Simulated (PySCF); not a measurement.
## A survey of ²⁹Si NMR shifts

All values are calculated (PySCF 2.14.0 with density-fitted response routines): PBE0/pcSseg-1 with gauge-including orbitals, geometry from GFN2-xTB. No relativistic terms, isolated molecule, one averaged value for each set of equivalent atoms, single conformer.

Shieldings were converted by a linear fit to measured shifts: ²⁹Si (scatter 8.9 ppm rms, 25.8 ppm with the 6 outliers that the fit left out vs TMS, solution or neat liquid). A few per cent of atoms miss by over 2 rms, more outside the fitted compound classes.

Task: Give the ²⁹Si shifts of `CS[SiH2]/C=C\CCC#N`, `N#C[C@@]1([SiH3])CCCSC1`, `C[C@]([SiH3])(Cl)CCC#N`, `NCc1ccn([SiH3])c1`.

Result: 
```tsv
compound	environment	δ (ppm)
CS[SiH2]/C=C\CCC#N	silicon bonded to C, S, 2 H	-37.8
N#C[C@@]1([SiH3])CCCSC1	silicon bonded to C, 3 H	-47.7
C[C@]([SiH3])(Cl)CCC#N	silicon bonded to C, 3 H	-51.7
NCc1ccn([SiH3])c1	silicon bonded to N, 3 H	-49.0
```

Task: Order these by ²⁹Si shift, lowest first.
A. CC(C)S[C@@H]1C[Si@@H]1C#N
B. N#CC[C@@H]1C[SiH2]CCS1
C. CO[SiH2]NC(C)=O

Result: A (-121.5 ppm, silicon bonded to 3 C, H, in a 3-membered ring), B (-45.1 ppm, silicon bonded to 2 C, 2 H, in a 6-membered ring), C (-31.7 ppm, silicon bonded to N, O, 2 H).

Time and hardware: 7 timed runs behind this (PBE0/pcSseg-1 NMR shielding; inputs of 16 to 20 atoms) needed 28 s to 2.4 min of wall time each (median 54 s), on one thread of various Arm Neoverse and Intel Xeon processors. The hosts were shared, so the times are rough.
